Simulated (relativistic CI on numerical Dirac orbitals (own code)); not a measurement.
## Calculated levels, Cn⁸⁺

Computed by Dirac-Coulomb-Breit CI, orbitals from a KLI potential per configuration, model QED (radiative potential, 1s self-energy scaled to tabulated hydrogen-like ionisation energies up to Z = 110 and extrapolated), unscaled Slater integrals (own radial code, finite nucleus).

Configuration list (outside the closed core [Xe] 4f14 5d10 5f14 6s2): 6p⁶6d⁴, 6p⁶6d³7s, 6p⁶6d³6f, 6p⁶6d³7p, 6p⁶6d²7s7p, 6p⁵6d⁵, 6p⁶6d²6f7s, 6p⁶6d³6g, 6p⁶6d³7d, 6p⁶6d³8s, 6p⁶6d³8p, 6p⁶6d²7s², 6p⁶6d6f7s², 6p⁶6d7s²7p, 6p⁶6d6g7s², 6p⁶6d7s²7d, 6p⁶6d²7p², 6p⁶6d7s7p², 6p⁶6d6f7p², 6p⁶6d7p³, 6p⁶6d6g7p², 6p⁶6d7p²7d. Double excitations out of closed p, d and f shells are left out; levels of such configurations are missing from the list, as are those of other unlisted configurations, and high levels can miss mixing partners.

The lowest level is 6p⁶6d⁴ ³P0, with 55 % of that term; Hund's rules for 6p⁶6d⁴ give ⁵D with J = 0, of which the calculation keeps J, while another term leads.

| No. | Configuration | Term | J | E (eV) | % | Next component (%) | Landé g |
| --- | --- | --- | --- | --- | --- | --- | --- |
| 1 | 6p⁶6d⁴ | ³P | 0 | 0.0000 | 55 | 34 ⁵D |  |
| 2 | 6p⁶6d⁴ | ⁵D | 1 | 3.1567 | 65 | 34 ³P | 1.500 |
| 3 | 6p⁶6d⁴ | ⁵D | 2 | 4.6948 | 59 | 12 ³F | 1.317 |
| 4 | 6p⁶6d⁴ | ³F | 4 | 4.9719 | 31 | 21 ³H | 1.115 |
| 5 | 6p⁶6d⁴ | ⁵D | 3 | 5.3125 | 38 | 26 ³F | 1.227 |
| 6 | 6p⁶6d⁴ | ⁵D | 0 | 7.5990 | 62 | 20 ³P |  |
| 7 | 6p⁶6d⁴ | ⁵D | 2 | 7.9647 | 31 | 30 ³F | 1.104 |
| 8 | 6p⁶6d⁴ | ³H | 4 | 8.0665 | 41 | 41 ⁵D | 1.152 |
| 9 | 6p⁶6d⁴ | ³G | 3 | 8.3095 | 44 | 40 ⁵D | 1.096 |
| 10 | 6p⁶6d⁴ | ³P | 1 | 8.9786 | 49 | 28 ³D | 1.212 |
| 11 | 6p⁶6d⁴ | ³H | 5 | 8.9999 | 69 | 30 ³G | 1.084 |
| 12 | 6p⁶6d⁴ | ³H | 6 | 9.4994 | 54 | 45 ¹I | 1.090 |
| 13 | 6p⁶6d⁴ | ³D | 2 | 9.8533 | 37 | 33 ³P | 1.160 |
| 14 | 6p⁶6d⁴ | ³F | 3 | 9.9579 | 44 | 31 ³D | 1.125 |
| 15 | 6p⁶6d⁴ | ³G | 4 | 10.0018 | 60 | 34 ¹G | 1.033 |
| 16 | 6p⁶6d⁴ | ³F | 2 | 11.3609 | 44 | 26 ³P | 0.996 |
| 17 | 6p⁶6d⁴ | ³F | 4 | 11.8274 | 49 | 27 ⁵D | 1.234 |
| 18 | 6p⁶6d⁴ | ³F | 3 | 12.7304 | 44 | 19 ⁵D | 1.139 |
| 19 | 6p⁶6d⁴ | ¹G | 4 | 13.1140 | 37 | 34 ³F | 1.109 |
| 20 | 6p⁶6d⁴ | ³P | 2 | 13.2319 | 50 | 21 ¹D | 1.285 |
| 21 | 6p⁶6d⁴ | ³D | 1 | 13.3016 | 62 | 20 ³P | 0.818 |
| 22 | 6p⁶6d⁴ | ³G | 5 | 13.5248 | 68 | 30 ³H | 1.149 |
| 23 | 6p⁶6d⁴ | ¹I | 6 | 13.8222 | 54 | 45 ³H | 1.075 |
| 24 | 6p⁶6d⁴ | ³P | 0 | 14.0249 | 51 | 44 ¹S |  |
| 25 | 6p⁶6d⁴ | ³F | 2 | 14.4494 | 57 | 32 ³P | 1.000 |
| 26 | 6d³(4F)7s | ⁵F | 1 | 14.7391 | 66 | 23 ³D | 0.229 |
| 27 | 6p⁶6d⁴ | ¹F | 3 | 14.7447 | 42 | 33 ³D | 1.091 |
| 28 | 6d³(4F)7s | ⁵F | 2 | 15.5871 | 50 | 20 ³D | 1.079 |
| 29 | 6p⁶6d⁴ | ³P | 1 | 16.3361 | 86 | 5 ³D | 1.445 |
| 30 | 6p⁶6d⁴ | ³F | 3 | 16.4817 | 69 | 23 ¹F | 1.071 |

Energies count from the lowest computed level. Percentages are summed over parent terms; the parents shown are those of the largest component, closed shells are left out there.

The mean weight of the leading LS term, summed over parents, in these 30 levels is 52 %, and that of the leading jj configuration (from the same eigenvectors) 84 %, so jj coupling describes them better and the LS labels are nominal.

At this charge configurations can still be misplaced by up to about 7 % of their energy. Terms inside the open d or f shell come out 10 to 20 % too wide with unscaled integrals. Levels and lines within the n = 5 or 6 shells can be off by up to 10 % or somewhat more, and those that change n by about 2 %, since core polarisation is missing.

LS names give the leading component of a level, which can be under half, so a name can repeat, a term be missing and a line seem to break the LS rules.

Time and hardware: the calculation behind this took 3.6 s (wall time) on one thread of Arm Neoverse V2. The host was shared with other jobs, which can slow a run.
